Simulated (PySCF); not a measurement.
# Removing the step error of a finite difference

System: Cl2CrO2, singlet, geometry from GFN2-xTB (such geometries of metal compounds can be far from the true shape), atoms displaced at random by about 0.08 Å a coordinate. Level: B3LYP/STO-3G, gradient run with PySCF. Sums are taken with unrounded values, so a last digit can differ.

Central differences of the energy along z of atom 4 gave a gradient component of 0.046595 Eh/bohr at step 0.05 and 0.046358 Eh/bohr at step 0.2 (atomic units).

Question: Extrapolate to zero step.

Answer: The leading error of a symmetric difference goes as h², so A(h) = A0 + c h². Then c = (0.046358 - (0.046595))/(0.2² - 0.05²) = -0.00632 (atomic units) and A0 = 0.046595 - c × 0.05² = 0.046611 Eh/bohr. The analytic value from the same program and level (with grid response) is 0.046612 Eh/bohr: the smaller step missed it by -0.000016, the extrapolation by -0.000001.
